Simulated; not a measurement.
One start relaxed at several levels (unnamed code in def2-TZVP with def2 ECPs; PBE unrestricted, r2SCAN unrestricted, B3LYP (VWN5) unrestricted, PBE0 unrestricted): [HfI3]+, multiplicity 1.

```xyz
4

Hf    -0.0007    -0.0285     0.0089
I     -2.1403    -1.6520    -0.2646
I     -0.0638     2.4830    -1.1585
I      2.2048    -0.8024     1.4142
```
Charge +1, spin multiplicity 1.

Bonds are judged by distance (1.2 times the sum of covalent radii, 1.32 for bridging hydrogen, 1.5 where pieces are held stiffly; atoms across a flat four-ring of two O, N, S or halogen bridges, and doubly bridged s-block atoms, are not joined).

```csv
level,first stationary point,lowering from it (kcal/mol),final structure,point group,Hf–I bonds (Å),lowest mode (cm⁻¹),"rough cost (core-s, shared machine)"
PBE,minimum,0.0,"same bonds, pyramidal, angles summing to 328°",C3v,2.630,48,400
r2SCAN,minimum,0.0,"same bonds, pyramidal, angles summing to 331°",C3v,2.623,47,400
B3LYP (VWN5),minimum,0.0,"same bonds, pyramidal, angles summing to 336°",C3v,2.638,43,600
PBE0,minimum,0.0,?,C3v,?,44,800
```

Task: Estimate the withheld PBE0 entries.

Result: 
- PBE0, final structure: same bonds, pyramidal, angles summing to 333°
- PBE0, Hf–I bonds (Å): 2.614

No other multiplicity that converged ends lower. At the end point <S²> = 0.00. Spin–orbit coupling is left out, which matters for heavy atoms.
